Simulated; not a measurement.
Reaction (ligand exchange at a B–O bond): `FBOCF` + `CC[SeH]` → `CC[Se]BF` + `OCF`

Isolated molecules relaxed with PBE0-D4/def2-TZVP; ΔE leaves out vibrations. CCSD(T)/CBS adds triple-zeta CCSD(T) − MP2 to the extrapolated MP2 energy (def2 sets, frozen cores). DFT in def2-TZVPP. For Se outer-core shells are correlated without core-valence functions, which leaves a few kJ/mol of doubt a bond. Scalar relativity is left out up to krypton. Each species was taken in one conformer, which may not be the lowest.

```csv
level,ΔE (kcal/mol)
r2SCAN,14.0
PBE0,13.9
HF/def2-TZVPP,20.0
SCS-MP2/def2-QZVPP,15.0
```

(1) What does CCSD(T)/CBS give? (Best estimate.)

Largest T1 diagnostic among the species: 0.013.

Answers

(1) The calculation gave: +14.1 kcal/mol. The listed levels differ from it by -0.1, -0.2, 5.9, 0.9 kcal/mol.

In def2-TZVPP, CCSD(T) changes the Hartree–Fock value by −5.1 kcal/mol (the triples alone add −0.9 kcal/mol) and MP2 changes it by −6.1 kcal/mol. The D4 term adds −0.9 kcal/mol with B3LYP and −0.5 kcal/mol with PBE0; it sums over pairs of atoms, weighted by their polarisabilities, and B3LYP, whose exchange is more repulsive, gets the larger term.

B3LYP here is the variant with VWN-RPA as its local correlation; programs differ in this.

CCSD(T)/CBS has its own doubt, a few kJ/mol and more with outer-core shells, so smaller differences from it don't rank the levels.

Wall times of runs on species here (6 to 11 atoms): PBE0-D4/def2-TZVPP single point (4 runs), 0.9 to 4.8 s each; CCSD(T)/def2-TZVPP single point (4 runs), 7.5 s to 5.1 min each. They ran on 2 to 4 threads of Arm Neoverse N1 or Arm Neoverse V2 (where recorded). Some hosts were shared with other jobs. The program was a development build.
